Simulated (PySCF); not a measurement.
PySCF input file for H₄O₄Si, SMILES O[Si](O)(O)O (connectivity only; charge and spin as stated), charge +1, multiplicity 2, PBE/def2-TZVP. The structure is a stationary point at ωB97X-D3(BJ)/def2-SVP. The spin state was assumed, not searched. The isomer is the one that the SMILES or the coordinates give; other isomers of the formula were not compared. One conformer was computed; it need not be the lowest.

```python
import numpy as np
from pyscf import gto, scf, dft, lo
from pyscf.data import radii
from pyscf.prop.polarizability import uks as pol

mol = gto.M(
    atom='''
    O    -1.09284154    0.15559831    1.11140881
    Si   -0.00000000    0.00000001   -0.18693652
    O     0.14772521    1.40599788   -0.92218418
    O    -0.14772521   -1.40599786   -0.92218423
    O     1.09284155   -0.15559835    1.11140879
    H    -1.17442537    1.01976824    1.56547558
    H     0.55062183    1.62795155   -1.77071667
    H    -0.55062184   -1.62795149   -1.77071673
    H     1.17442538   -1.01976831    1.56547553
    ''',
    basis='def2-TZVP',
    charge=1,
    spin=1,
    max_memory=1600,
    verbose=4,
)
mf = dft.UKS(mol, xc='pbe').density_fit(auxbasis='def2-universal-jkfit')
mf.grids.level = 3
mf.conv_tol = 1e-10
mf.max_cycle = 100
mf.kernel()
fine, coarse = mf.grids, dft.Grids(mol).set(level=1).build(with_non0tab=True)
for _ in range(3):  # follow internal instabilities
    mf.grids = coarse
    mo, _, stable, _ = mf.stability(return_status=True, nroots=4)
    mf.grids = fine
    if stable:
        break
    mf.kernel(mf.make_rdm1(mo, mf.mo_occ))
mf.analyze()

# [left out here: the lines that compute and print the populations, bond orders and multipoles]
```

Program output:

```
PySCF version 2.14.0

[INPUT] verbose = 4
[INPUT] num. atoms = 9
[INPUT] num. electrons = 49
[INPUT] charge = 1
[INPUT] spin (= nelec alpha-beta = 2S) = 1
[INPUT] symmetry False subgroup None
[INPUT] Mole.unit = angstrom
[INPUT] Symbol           X                Y                Z      unit          X                Y                Z       unit  Magmom
[INPUT]  1 O     -1.092841540000   0.155598310000   1.111408810000 AA   -2.065171208148   0.294038191345   2.100258263329 Bohr   0.0
[INPUT]  2 Si     0.000000000000   0.000000010000  -0.186936520000 AA    0.000000000000   0.000000018897  -0.353258825479 Bohr   0.0
[INPUT]  3 O      0.147725210000   1.405997880000  -0.922184180000 AA    0.279160188594   2.656950924919  -1.742675536607 Bohr   0.0
[INPUT]  4 O     -0.147725210000  -1.405997860000  -0.922184230000 AA   -0.279160188594  -2.656950887125  -1.742675631093 Bohr   0.0
[INPUT]  5 O      1.092841550000  -0.155598350000   1.111408790000 AA    2.065171227045  -0.294038266934   2.100258225534 Bohr   0.0
[INPUT]  6 H     -1.174425370000   1.019768240000   1.565475580000 AA   -2.219342303041   1.927082684130   2.958320100895 Bohr   0.0
[INPUT]  7 H      0.550621830000   1.627951550000  -1.770716670000 AA    1.040524456907   3.076382573561  -3.346169550502 Bohr   0.0
[INPUT]  8 H     -0.550621840000  -1.627951490000  -1.770716730000 AA   -1.040524475804  -3.076382460178  -3.346169663885 Bohr   0.0
[INPUT]  9 H      1.174425380000  -1.019768310000   1.565475530000 AA    2.219342321938  -1.927082816411   2.958320006408 Bohr   0.0

nuclear repulsion = 268.154396915272
number of shells = 73
number of NR pGTOs = 279
number of NR cGTOs = 185
basis = def2-TZVP
ecp = {}


[settings echo left out]
init E= -593.154766139633
  alpha nocc = 25  HOMO = -0.373132118033347  LUMO = -0.0769740350538797
  beta  nocc = 24  HOMO = -0.436719194951882  LUMO = -0.37313211803334

WARN: HOMO -0.373132118033347 >= LUMO -0.37313211803334

cycle= 1 E= -592.048698918559  delta_E= 1.11  |g|= 0.89  |ddm|= 1.75
  alpha nocc = 25  HOMO = -0.332554469316118  LUMO = -0.188628921720337
  beta  nocc = 24  HOMO = -0.349225273942565  LUMO = -0.332180071299731

WARN: HOMO -0.332554469316118 >= LUMO -0.332180071299731

cycle= 2 E= -590.851476105578  delta_E=  1.2  |g|= 1.83  |ddm|= 1.42
  alpha nocc = 25  HOMO = -0.411014335676363  LUMO = -0.237179608215783
  beta  nocc = 24  HOMO = -0.465537841450401  LUMO = -0.370905587996852
  HOMO = -0.411014335676  LUMO = -0.370905587997  gap/eV = 1.09141
cycle= 3 E= -592.162345612845  delta_E= -1.31  |g|= 0.617  |ddm|= 1.19
  alpha nocc = 25  HOMO = -0.503823223384212  LUMO = -0.231382287140868
  beta  nocc = 24  HOMO = -0.531843474478652  LUMO = -0.456702541489115
  HOMO = -0.503823223384  LUMO = -0.456702541489  gap/eV = 1.28222
cycle= 4 E= -592.306592742872  delta_E= -0.144  |g|= 0.112  |ddm|= 0.297
  alpha nocc = 25  HOMO = -0.511793467735495  LUMO = -0.227025758165425
  beta  nocc = 24  HOMO = -0.508777360857859  LUMO = -0.467876471880169
  HOMO = -0.508777360858  LUMO = -0.46787647188  gap/eV = 1.11297
cycle= 5 E= -592.312780426826  delta_E= -0.00619  |g|= 0.0222  |ddm|= 0.0999
  alpha nocc = 25  HOMO = -0.508448356499366  LUMO = -0.225478407018045
  beta  nocc = 24  HOMO = -0.507467435169585  LUMO = -0.464885047557827
  HOMO = -0.50746743517  LUMO = -0.464885047558  gap/eV = 1.15873
cycle= 6 E= -592.31296641765  delta_E= -0.000186  |g|= 0.0087  |ddm|= 0.0249
  alpha nocc = 25  HOMO = -0.509922978691225  LUMO = -0.226658521023921
  beta  nocc = 24  HOMO = -0.509584637501597  LUMO = -0.465273853937788
  HOMO = -0.509584637502  LUMO = -0.465273853938  gap/eV = 1.20576
cycle= 7 E= -592.312998452186  delta_E= -3.2e-05  |g|= 0.00278  |ddm|= 0.00982
  alpha nocc = 25  HOMO = -0.509321379487049  LUMO = -0.226375143465759
  beta  nocc = 24  HOMO = -0.509209618574408  LUMO = -0.465044007836006
  HOMO = -0.509209618574  LUMO = -0.465044007836  gap/eV = 1.20181
cycle= 8 E= -592.31300163915  delta_E= -3.19e-06  |g|= 0.000641  |ddm|= 0.00235
  alpha nocc = 25  HOMO = -0.509236412618618  LUMO = -0.226385594112202
  beta  nocc = 24  HOMO = -0.509182889292725  LUMO = -0.465064576910599
  HOMO = -0.509182889293  LUMO = -0.465064576911  gap/eV = 1.20052
cycle= 9 E= -592.313001817881  delta_E= -1.79e-07  |g|= 9.41e-05  |ddm|= 0.000466
  alpha nocc = 25  HOMO = -0.509225650384073  LUMO = -0.226382698407789
  beta  nocc = 24  HOMO = -0.509183257051266  LUMO = -0.465068385563654
  HOMO = -0.509183257051  LUMO = -0.465068385564  gap/eV = 1.20043
cycle= 10 E= -592.313001822025  delta_E= -4.14e-09  |g|= 3.22e-05  |ddm|= 8.74e-05
  alpha nocc = 25  HOMO = -0.509228213803351  LUMO = -0.22638456759514
  beta  nocc = 24  HOMO = -0.509188398433538  LUMO = -0.465065043363609
  HOMO = -0.509188398434  LUMO = -0.465065043364  gap/eV = 1.20066
cycle= 11 E= -592.313001822562  delta_E= -5.37e-10  |g|= 8.2e-06  |ddm|= 3.65e-05
  alpha nocc = 25  HOMO = -0.509227521436068  LUMO = -0.226384122876439
[...]
pop of  1 Si 5py       0.00212 | 0.00212
pop of  1 Si 5pz       0.00150 | 0.00149
pop of  1 Si 6px       0.00007 | 0.00007
pop of  1 Si 6py       0.00023 | 0.00023
pop of  1 Si 6pz       0.00013 | 0.00013
pop of  1 Si 3dxy      0.00907 | 0.00947
pop of  1 Si 3dyz      0.00642 | 0.00671
pop of  1 Si 3dz^2     0.00661 | 0.00884
pop of  1 Si 3dxz      0.00723 | 0.00775
pop of  1 Si 3dx2-y2    0.00427 | 0.00505
pop of  1 Si 4dxy      0.00218 | 0.00217
pop of  1 Si 4dyz      0.00305 | 0.00304
pop of  1 Si 4dz^2     0.00193 | 0.00184
pop of  1 Si 4dxz      0.00253 | 0.00251
pop of  1 Si 4dx2-y2    0.00219 | 0.00222
pop of  1 Si 4f-3      0.00034 | 0.00030
pop of  1 Si 4f-2      0.00075 | 0.00079
pop of  1 Si 4f-1      0.00077 | 0.00072
pop of  1 Si 4f+0      0.00018 | 0.00022
pop of  1 Si 4f+1      0.00049 | 0.00028
pop of  1 Si 4f+2      0.00085 | 0.00095
pop of  1 Si 4f+3      0.00028 | 0.00016
pop of  2 O 1s        0.99997 | 0.99997
pop of  2 O 2s        0.79785 | 0.79800
pop of  2 O 3s        0.00109 | 0.00115
pop of  2 O 4s        0.00057 | 0.00058
pop of  2 O 5s        0.00005 | 0.00006
pop of  2 O 2px       0.89439 | 0.88005
pop of  2 O 2py       0.84812 | 0.84831
pop of  2 O 2pz       0.78812 | 0.78668
pop of  2 O 3px       0.00146 | 0.00154
pop of  2 O 3py       0.00142 | 0.00145
pop of  2 O 3pz       0.00182 | 0.00187
pop of  2 O 4px       0.00021 | 0.00021
pop of  2 O 4py       0.00079 | 0.00081
pop of  2 O 4pz       0.00039 | 0.00040
pop of  2 O 3dxy      0.00126 | 0.00126
pop of  2 O 3dyz      0.00140 | 0.00141
pop of  2 O 3dz^2     0.00104 | 0.00104
pop of  2 O 3dxz      0.00089 | 0.00090
pop of  2 O 3dx2-y2    0.00178 | 0.00180
pop of  2 O 4dxy      0.00020 | 0.00020
pop of  2 O 4dyz      0.00022 | 0.00022
pop of  2 O 4dz^2     0.00008 | 0.00008
pop of  2 O 4dxz      0.00007 | 0.00008
pop of  2 O 4dx2-y2    0.00025 | 0.00026
pop of  2 O 4f-3      0.00007 | 0.00007
pop of  2 O 4f-2      0.00013 | 0.00013
pop of  2 O 4f-1      0.00016 | 0.00016
pop of  2 O 4f+0      0.00012 | 0.00012
pop of  2 O 4f+1      0.00020 | 0.00020
pop of  2 O 4f+2      0.00016 | 0.00016
pop of  2 O 4f+3      0.00005 | 0.00005
pop of  3 O 1s        0.99997 | 0.99997
pop of  3 O 2s        0.79785 | 0.79800
pop of  3 O 3s        0.00109 | 0.00115
pop of  3 O 4s        0.00057 | 0.00058
pop of  3 O 5s        0.00005 | 0.00006
pop of  3 O 2px       0.89439 | 0.88005
pop of  3 O 2py       0.84812 | 0.84831
pop of  3 O 2pz       0.78812 | 0.78668
pop of  3 O 3px       0.00146 | 0.00154
pop of  3 O 3py       0.00142 | 0.00145
pop of  3 O 3pz       0.00182 | 0.00187
pop of  3 O 4px       0.00021 | 0.00021
pop of  3 O 4py       0.00079 | 0.00081
pop of  3 O 4pz       0.00039 | 0.00040
pop of  3 O 3dxy      0.00126 | 0.00126
pop of  3 O 3dyz      0.00140 | 0.00141
pop of  3 O 3dz^2     0.00104 | 0.00104
pop of  3 O 3dxz      0.00089 | 0.00090
pop of  3 O 3dx2-y2    0.00178 | 0.00180
pop of  3 O 4dxy      0.00020 | 0.00020
pop of  3 O 4dyz      0.00022 | 0.00022
pop of  3 O 4dz^2     0.00008 | 0.00008
pop of  3 O 4dxz      0.00007 | 0.00008
pop of  3 O 4dx2-y2    0.00025 | 0.00026
pop of  3 O 4f-3      0.00007 | 0.00007
pop of  3 O 4f-2      0.00013 | 0.00013
pop of  3 O 4f-1      0.00016 | 0.00016
pop of  3 O 4f+0      0.00012 | 0.00012
pop of  3 O 4f+1      0.00020 | 0.00020
pop of  3 O 4f+2      0.00016 | 0.00016
pop of  3 O 4f+3      0.00005 | 0.00005
pop of  4 O 1s        0.99996 | 0.99997
pop of  4 O 2s        0.84332 | 0.83480
pop of  4 O 3s        0.00135 | 0.00145
pop of  4 O 4s        0.00042 | 0.00046
pop of  4 O 5s        0.00005 | 0.00005
pop of  4 O 2px       0.94809 | 0.54258
pop of  4 O 2py       0.82065 | 0.80649
pop of  4 O 2pz       0.85406 | 0.77106
pop of  4 O 3px       0.00083 | 0.00103
pop of  4 O 3py       0.00161 | 0.00167
pop of  4 O 3pz       0.00147 | 0.00165
pop of  4 O 4px       0.00033 | 0.00038
pop of  4 O 4py       0.00024 | 0.00025
pop of  4 O 4pz       0.00048 | 0.00051
pop of  4 O 3dxy      0.00100 | 0.00067
pop of  4 O 3dyz      0.00120 | 0.00111
pop of  4 O 3dz^2     0.00092 | 0.00104
pop of  4 O 3dxz      0.00147 | 0.00159
pop of  4 O 3dx2-y2    0.00199 | 0.00205
pop of  4 O 4dxy      0.00011 | 0.00010
pop of  4 O 4dyz      0.00011 | 0.00010
pop of  4 O 4dz^2     0.00016 | 0.00018
pop of  4 O 4dxz      0.00030 | 0.00027
pop of  4 O 4dx2-y2    0.00018 | 0.00020
pop of  4 O 4f-3      0.00005 | 0.00008
pop of  4 O 4f-2      0.00006 | 0.00007
pop of  4 O 4f-1      0.00004 | 0.00005
pop of  4 O 4f+0      0.00007 | 0.00008
pop of  4 O 4f+1      0.00007 | 0.00013
pop of  4 O 4f+2      0.00020 | 0.00023
pop of  4 O 4f+3      0.00002 | 0.00001
pop of  5 H 1s        0.27939 | 0.29015
pop of  5 H 2s        0.00437 | 0.00451
pop of  5 H 3s        0.00371 | 0.00373
pop of  5 H 2px       0.00056 | 0.00035
pop of  5 H 2py       0.00039 | 0.00045
pop of  5 H 2pz       0.00046 | 0.00045
pop of  6 H 1s        0.28836 | 0.28895
pop of  6 H 2s        0.00384 | 0.00386
pop of  6 H 3s        0.00377 | 0.00377
pop of  6 H 2px       0.00049 | 0.00048
pop of  6 H 2py       0.00049 | 0.00049
pop of  6 H 2pz       0.00038 | 0.00038
pop of  7 H 1s        0.28836 | 0.28895
pop of  7 H 2s        0.00384 | 0.00386
pop of  7 H 3s        0.00377 | 0.00377
pop of  7 H 2px       0.00049 | 0.00048
pop of  7 H 2py       0.00049 | 0.00049
pop of  7 H 2pz       0.00038 | 0.00038
pop of  8 H 1s        0.27939 | 0.29015
pop of  8 H 2s        0.00437 | 0.00451
pop of  8 H 3s        0.00371 | 0.00373
pop of  8 H 2px       0.00056 | 0.00035
pop of  8 H 2py       0.00039 | 0.00045
pop of  8 H 2pz       0.00046 | 0.00045
In total            25.00000 | 24.00000
 [note: PySCF takes these on meta-Lowdin orbitals]
 ** Mulliken atomic charges   ( Nelec_alpha | Nelec_beta ) **
charge of  0O =     -0.45113  (     4.48083      3.97030 )
charge of  1Si =      1.61688  (     6.17726      6.20586 )
charge of  2O =     -0.67355  (     4.34434      4.32922 )
charge of  3O =     -0.67355  (     4.34434      4.32922 )
charge of  4O =     -0.45112  (     4.48083      3.97029 )
charge of  5H =      0.41148  (     0.28888      0.29963 )
charge of  6H =      0.40475  (     0.29732      0.29793 )
charge of  7H =      0.40475  (     0.29732      0.29792 )
charge of  8H =      0.41148  (     0.28888      0.29963 )

WARN: System has nonzero charge 1; the dipole moment is origin-dependent.
Location of origin: [0. 0. 0.]

Dipole moment(X, Y, Z, Debye):  0.00004, -0.00000, -0.75087
Mulliken charges [-0.2257  0.7051 -0.3891 -0.3891 -0.2256  0.3878  0.3744  0.3744  0.3878] spin [ 5.174e-01 -4.460e-02  1.540e-02  1.540e-02  5.174e-01 -1.010e-02
 -5.000e-04 -5.000e-04 -1.010e-02]
lowdin charges [ 0.1502 -0.2509  0.0236  0.0236  0.1502  0.2315  0.2202  0.2202  0.2315] spin [ 4.827e-01 -8.000e-04  1.380e-02  1.380e-02  4.827e-01  4.000e-03
 -1.000e-04 -1.000e-04  4.000e-03]
meta_lowdin charges [-0.4511  1.6169 -0.6736 -0.6736 -0.4511  0.4115  0.4048  0.4048  0.4115] spin [ 0.5105 -0.0286  0.0151  0.0151  0.5105 -0.0108 -0.0006 -0.0006 -0.0108]
bond order O1-Si2: Mayer 1.021, Wiberg (Lowdin) 1.394
bond order Si2-O3: Mayer 1.411, Wiberg (Lowdin) 1.865
bond order Si2-O4: Mayer 1.411, Wiberg (Lowdin) 1.865
bond order O1-O5: Mayer 0.364, Wiberg (Lowdin) 0.435
bond order Si2-O5: Mayer 1.021, Wiberg (Lowdin) 1.394
bond order O1-H6: Mayer 0.825, Wiberg (Lowdin) 0.976
bond order Si2-H7: Mayer 0.037, Wiberg (Lowdin) 0.103
bond order O3-H7: Mayer 0.835, Wiberg (Lowdin) 0.981
bond order Si2-H8: Mayer 0.037, Wiberg (Lowdin) 0.103
bond order O4-H8: Mayer 0.835, Wiberg (Lowdin) 0.981
bond order O5-H9: Mayer 0.825, Wiberg (Lowdin) 0.976
dipole / D [ 0.     -0.     -0.7509] traceless quadrupole (Buckingham) / D A [[-7.01710e+00 -2.84900e+00  1.00000e-04]
 [-2.84900e+00 -3.94150e+00 -0.00000e+00]
 [ 1.00000e-04 -0.00000e+00  1.09586e+01]]
ESP charges [-0.3879  1.0526 -0.5928 -0.5928 -0.3879  0.478   0.4764  0.4764  0.478 ]
Isotropic polarizability 41.0065280179
Polarizability anisotropy 3.88022269736
 [note: in bohr^3; PySCF takes this anisotropy from the diagonal elements only. The tensor also has xy = -3.08 in these axes, so the true, orientation-independent anisotropy is larger]
```

Self-consistency was reached.
